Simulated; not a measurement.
Cost and result up the ladder for Cu(AsMe3)Me (C₄H₁₂AsCu) (18 atoms). Total charge 0; singlet. Geometry: PBE-D4/def2-SVP.

```xyz
18

Cu   -0.2376    0.9096    1.6042
As    0.0578   -0.2192   -0.3880
C    -1.5282   -1.0379   -1.2127
C     0.7630    0.7987   -1.9152
C     1.2872   -1.7536   -0.3898
H    -1.2618   -1.5490   -2.1586
H    -2.2786   -0.2494   -1.4137
H    -1.9670   -1.7678   -0.5055
H     0.0785    1.6402   -2.1357
H     1.7536    1.2133   -1.6465
H     0.8595    0.1523   -2.8095
H     2.2925   -1.4114   -0.0774
H     0.9293   -2.5042    0.3408
H     1.3454   -2.2115   -1.3967
C    -0.4840    1.8478    3.2615
H     0.4364    2.3953    3.5620
H    -0.7408    1.1522    4.0906
H    -1.3050    2.5948    3.1902
```

The program on 4 threads of Arm Neoverse V1 on a shared host. Times are rough, and most runs start from the orbitals of an earlier one. PBE0-D4/def2-TZVP serves as the yardstick here, not as an exact answer. Differences are given only for rows in sets of like size (and for xTB, whose basis is part of the method), since another set adds its own error. Binding counts from free atoms at the same level (Cu doublet, As quartet, C triplet, H doublet; other spins of the atoms weren't run), without zero-point energy or a counterpoise term.

The 6-31G sets use Cartesian d functions. B3LYP takes the VWN-RPA correlation. Correlated methods freeze 22 core orbitals; core or outer-core shells of As are correlated, in sets that lack core-valence functions. The rows differ in basis, and correlated rows in double-zeta sets carry the largest basis error.

Correlated methods converge slowly with the basis, most of all in double-zeta sets.

| level | functions | wall time | binding energy per atom (eV) | difference from PBE0-D4/def2-TZVP (eV) |
| --- | --- | --- | --- | --- |
| HF/6-31G | 118 | 1.4 s | 2.62 | – |
| B3LYP-D4/6-31G | 118 | 2.9 s | 3.66 | – |
| PBE-D4/def2-SVP | 179 | 3 s | 3.73 | – |
| PBE0-D4/def2-SVP | 179 | 4.4 s | 3.67 | – |
| PBE-D4/def2-TZVP (with forces) | 289 | 6 s | 3.69 | 0.06 |
| HF/def2-TZVP | 289 | 6.5 s | 2.64 | -0.99 |
| r2SCAN-D4/def2-TZVP | 289 | 9.5 s | 3.65 | 0.02 |
| BHLYP-D4/def2-TZVP | 289 | 10 s | 3.54 | -0.10 |
| MP2/def2-TZVP | 289 | 10 s | 3.53 | -0.11 |
| PBE0-D4/def2-TZVP | 289 | 10 s | 3.63 | 0.00 |
| B97M-V/def2-TZVP | 289 | 23 s | 3.64 | 0.00 |
| CCSD(T)/def2-SVP | 179 | 1.9 min | 3.45 | – |
